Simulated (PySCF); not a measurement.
Computed data sheet: Cu(hfac)(CNMe) (`C[N+]#[C-]->[Cu]1[O]C(=CC(=[O]->1)C(F)(F)F)C(F)(F)F`)

Cu(hfac)(CNMe), C7H4CuF6NO2 (singlet state).
Bonds: Cu1–O2, Cu1–O14, Cu1–C16, O2–C3, C3–C4, C3–C8, C4–F5, C4–F6, C4–F7, C8–C9, C9–C10, C9–O14, C10–F11, C10–F12, C10–F13, C16–N17, N17–C18. Hydrogens: H15 on C8; H19, H20, H21 on C18.

From PBE0-D3(BJ)/def2-SVP geometry optimisation, gas phase (PySCF):

| Item | Value |
| --- | --- |
| Rotational constants A, B, C | 0.386, 0.254, 0.162 GHz |

From CAM-B3LYP/def2-SVPD ground state and vertical TDDFT (core frozen in the response) (PySCF):

| Item | Value |
| --- | --- |
| Dipole moment | 9.14 D |
| HOMO energy | -8.32 eV |
| LUMO energy | -0.82 eV |
| HOMO–LUMO gap | 7.50 eV |
| Lowest singlet excitation | 3.79 eV (327 nm, f = 0.000) |
| Strongest line among the 15 lowest singlet transitions | S12 at 5.75 eV (216 nm, f = 0.241) |
| Lowest triplet excitation (Tamm–Dancoff) | 2.87 eV |
| Static isotropic polarisability | 127.3 au |
| Electronic spatial extent ⟨r²⟩ about the centre of nuclear charge | 5993 bohr² |

**B3LYP/pcSseg-1 (pcSseg-2 on Cu) ground state and GIAO shieldings, non-relativistic (PySCF)**

| Item | Value |
| --- | --- |
| 13C chemical shifts (computed TMS as zero) by class | 184.6 (C3/C9), 148.3 (C16), 125.9 (C4/C10), 95.5 (C8), 26.3 (C18) ppm |
| 1H chemical shifts (computed TMS as zero) by class | 5.74 (H15), 3.40 (H19/H20/H21) ppm |

Monoisotopic mass from the formula: 310.9442 u.

The dipole matches unit charges of opposite sign 1.90 Å apart (1 e·Å = 4.8032 D). No computed singlet falls in the visible range (750 to 380 nm, 1.65 to 3.26 eV); S1 lies 0.53 eV above its blue end. S1 lies 3.71 eV below the HOMO–LUMO gap; its leading configuration is HOMO−1→LUMO, weight 0.93. The principal polarisabilities are 84.2, 128.1 and 169.6 au; their mean is the isotropic value. In wavenumbers S1 is 30600 cm⁻¹ (1 eV = 8065.54 cm⁻¹).

Wall time of the runs with 21 atoms in the input: B3LYP/pcSseg-1 Cu:pcSseg-2 NMR shielding, 86 s; TDDFT CAM-B3LYP/def2-SVPD, 4 min; PBE0-D3(BJ)/def2-SVP geometry optimisation, 7.7 min. They ran on 2 threads of Intel Xeon 6975P-C. The times give a sense of scale, and aren't a controlled comparison. The hosts were shared with other jobs, which can slow a run.
